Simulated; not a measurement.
Kinetic energies: the exact non-interacting value of the Kohn-Sham orbitals and orbital-free approximations, as 100 (|E| - |E exact|)/|E exact|, negative where the magnitude is too small. Species: Mn+ [Ar] 3d5 4s1; Cs7+ [Kr] 4d10 5s2; Rf2+ [Rn] 5f14 7s2. Calculated with a radial shooting solver on a logarithmic mesh with Libxc functionals: non-relativistic Kohn-Sham, exchange-only B88, spin-polarised, spherical densities, point nucleus. Every spin shell is full or empty, so the densities are truly spherical. Functionals are evaluated on that one density, not self-consistently.

functional           Mn+     Cs7+     Rf2+
exact (hartree)  1149.74  7542.72  34336.1
Thomas-Fermi       -6.62    -5.17    -4.23
von Weizsacker    -47.26   -59.62   -67.60
TF + vW           +46.11   +35.20   +28.17
TF + vW/9          -0.76    -0.69    -0.63
TF + vW/5          +3.93    +2.90    +2.25
APBEK              +0.09    +0.10    +0.06
revAPBEK           +0.36    +0.27    +0.18
Perdew 92          -0.75    -0.68    -0.62
Thakkar            -0.39    -0.62    -0.84
LKT               +25.46   +18.55   +14.43
PG1               +20.30   +14.55   +11.22
DePristo-Kress     -0.08    -0.12    -0.19
Ernzerhof          -0.31    -0.42    -0.45

Cost: 3 timed runs behind this needed 0.17 to 0.38 s of wall time each, on one thread (processor not recorded).
